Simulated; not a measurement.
Reactions of AlFH₂OTe (`[OH][Al]([F])[TeH]`).

Isolated molecules relaxed with PBE0-D4/def2-TZVP; ΔE leaves out vibrations. CCSD(T)/CBS is the MP2 limit (def2-TZVPP, def2-QZVPP) plus CCSD(T) − MP2 in def2-TZVPP, frozen cores. This one scheme is used for every species. Double bonds are as drawn, so ΔE can hold a change between cis and trans. Functionals use def2-TZVPP. def2 core potentials past Kr. For Br, Se, Te outer-core shells are correlated without core-valence functions, which leaves a few kJ/mol of doubt a bond. Scalar relativity is left out up to krypton. Each species was taken in one conformer, which may not be the lowest.

| reaction | HF/CBS(def2) (kJ/mol) | ωB97M-V (kJ/mol) | MP2/CBS(def2) (kJ/mol) | PBE-D4 (kJ/mol) | CCSD(T)/CBS(def2) (kJ/mol) |
| --- | --- | --- | --- | --- | --- |
| `[OH][Al]([F])[TeH]` + `COC[SiH2]F` → `C[O][Al]([OH])[F]` + `F[SiH2]C[TeH]` | -86 | -85 | -98 | -71 | -91 |
| `[OH][Al]([F])[TeH]` + `CC` → `C[CH2][Al]([OH])[F]` + H₂Te | 129 | 113 | 130 | 116 | 123 |
| `[OH][Al]([F])[TeH]` + `C/C=N/CF` → `[OH][Al]([F])[F]` + `C/C=N\C[TeH]` | -65 | -84 | -111 | -80 | -99 |
| `[OH][Al]([F])[TeH]` + `OC([SiH3])Br` → `[OH][Al]([F])[Br]` + `OC([SiH3])[TeH]` | -50 | -50 | -58 | -44 | -55 |
| `[OH][Al]([F])[TeH]` + `NC(F)=C=O` → `[NH2][Al]([F])[TeH]` + `O=C=C(O)F` | 85 | 84 | 91 | 84 | 85 |
| `[OH][Al]([F])[TeH]` + `Cl[Si](Cl)(Cl)Br` → `Cl[Si](Cl)(Cl)[TeH]` + `[OH][Al]([F])[Br]` | -14 | -13 | -15 | -13 | -14 |
| `[OH][Al]([F])[TeH]` + `Cl[Si](Cl)(Cl)[SeH]` → `[OH][Al]([F])[SeH]` + `Cl[Si](Cl)(Cl)[TeH]` | 3 | 2 | 0 | 1 | 1 |
| `[OH][Al]([F])[TeH]` + CH₃OH → `C[O][Al]([OH])[F]` + H₂Te | -27 | -18 | -8 | -6 | -13 |
| `[OH][Al]([F])[TeH]` + HCl → `[OH][Al]([F])[Cl]` + H₂Te | -57 | -47 | -38 | -37 | -41 |
| `[OH][Al]([F])[TeH]` + `CCC1=NC1` → `[TeH]C1=NC1` + `C[CH2][Al]([OH])[F]` | 147 | 123 | 125 | 115 | 125 |

Largest T1 diagnostic: 0.016, for `O=C=C(O)F`.

Wall times of runs on species here (2 to 12 atoms): PBE-D4/def2-TZVPP single point (25 runs), 0.25 to 17 s each; B97M-V/def2-TZVPP single point (21 runs), 0.7 to 15 s each; MP2/def2-QZVPP single point (18 runs), 11 s to 1.7 min each; PBE0-D4/def2-TZVP vibrational analysis (21 runs), 1.5 s to 4 min each. They ran on 2 to 4 threads of various AMD EPYC, Arm Neoverse and Intel Xeon processors (where recorded). Some hosts were shared, and the program was a development build.
